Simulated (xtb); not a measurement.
Al₂Cl₂F₄, charge +1, quartet, at a GFN2-xTB geometry of the parent state (such geometries of metal compounds can be far from the true shape) (a state made from the parent by changing its charge; the spin is typed, not shown lowest); GFN0-xTB in xtb.

Input for xtb:
```
$ xtb mol.xyz --gfn 0 --chrg 1 --uhf 3 --json

# file mol.xyz
8

Al     1.45964656    -0.00886966     0.00954025
Al    -1.45964656     0.00886966    -0.00954025
Cl     0.00973733     1.60173173    -0.00065421
F      2.23181311    -0.01297337     1.45524415
F      2.25063673    -0.01426459    -1.42594686
Cl    -0.00973733    -1.60173173     0.00065421
F     -2.25063673     0.01426459     1.42594686
F     -2.23181311     0.01297337    -1.45524415
```

Problem. Write the output that xtb gives for this input, abridged.

Solution. 
```
   ID    Z sym.   atoms
    1   13 Al     1, 2
    2   17 Cl     3, 6
    3    9 F      4, 5, 7, 8

           -------------------------------------------------
          |                Calculation Setup                |
           -------------------------------------------------

           -------------------------------------------------
          |                 G F N 0 - x T B                 |
           -------------------------------------------------

          ...................................................
          :                      SETUP                      :
          :.................................................:
          :  # basis functions                  56          :
          :  # atomic orbitals                  52          :
          :  # shells                           20          :
          :  # electrons                        47          :
          :  electronic temp.          300.0000000     K    :
          :  accuracy                    1.0000000          :
          :  -> integral cutoff          0.2500000E+02      :
          :  -> integral neglect         0.1000000E-07      :
          ...................................................

         :::::::::::::::::::::::::::::::::::::::::::::::::::::
         ::                     SUMMARY                     ::
         :::::::::::::::::::::::::::::::::::::::::::::::::::::
         :: total energy             -24.860481108057 Eh    ::
         :: gradient norm              0.092072946649 Eh/a0 ::
         :: HOMO-LUMO gap              0.410625851379 eV    ::
         ::.................................................::
         :: H0 energy                -26.280142506780 Eh    ::
         :: repulsion energy           0.092287710156 Eh    ::
         :: electrostat energy         1.330196541050 Eh    ::
         :: -> Gsolv                   0.000000000000 Eh    ::
         ::    -> Gsasa                0.000000000000 Eh    ::
         ::    -> Gshift               0.000000000000 Eh    ::
         :: dispersion energy         -0.002822852484 Eh    ::
         :: short-range corr.          0.000000000000 Eh    ::
         :: add. restraining           0.000000000000 Eh    ::
         :: total charge               1.000000000000 e     ::
         :::::::::::::::::::::::::::::::::::::::::::::::::::::

           -------------------------------------------------
          |                Property Printout                |
[...]
       ...                                ...                  ...
        52                          2.7943502              76.0381
      -------------------------------------------------------------
                  HL-Gap            0.0150902 Eh            0.4106 eV
             Fermi-level            0.0000000 Eh            0.0000 eV

     #   Z          covCN         q      C6AA      α(0)
     1  13 Al       3.492     0.455   134.646    22.596
     2  13 Al       3.492     0.455   134.646    22.596
     3  17 Cl       1.542     0.203    91.508    14.623
     4   9 F        0.672    -0.079    10.126     3.667
     5   9 F        0.672    -0.079    10.126     3.667
     6  17 Cl       1.542     0.203    91.508    14.623
     7   9 F        0.672    -0.079    10.126     3.667
     8   9 F        0.672    -0.079    10.126     3.667

 Mol. C6AA /au·bohr⁶  :       2910.778514
 Mol. C8AA /au·bohr⁸  :     157445.124502
 Mol. α(0) /au        :         89.107446

Wiberg/Mayer (AO) data.
largest (>0.10) Wiberg bond orders for each atom

 ---------------------------------------------------------------------------
     #   Z sym  total        # sym  WBO       # sym  WBO       # sym  WBO
 ---------------------------------------------------------------------------
     1  13 Al   3.083 --     4 F    0.786     5 F    0.786     3 Cl   0.596
                             6 Cl   0.596     2 Al   0.315
     2  13 Al   3.083 --     8 F    0.786     7 F    0.786     6 Cl   0.596
                             3 Cl   0.596     1 Al   0.315
     3  17 Cl   1.271 --     1 Al   0.596     2 Al   0.596
     4   9 F    0.844 --     1 Al   0.786
     5   9 F    0.844 --     1 Al   0.786
     6  17 Cl   1.271 --     2 Al   0.596     1 Al   0.596
     7   9 F    0.844 --     2 Al   0.786
     8   9 F    0.844 --     2 Al   0.786
 ---------------------------------------------------------------------------

Topologies differ in total number of bonds
Writing topology from bond orders to xtbtopo.mol

 dipole moment from electron density (au)
     X       Y       Z
   0.0000  -0.0000  -0.0000  total (Debye):    0.000

           -------------------------------------------------
          | TOTAL ENERGY              -24.860481108057 Eh   |
          | GRADIENT NORM               0.092072946649 Eh/α |
          | HOMO-LUMO GAP               0.410625851379 eV   |
           -------------------------------------------------

normal termination of xtb
```
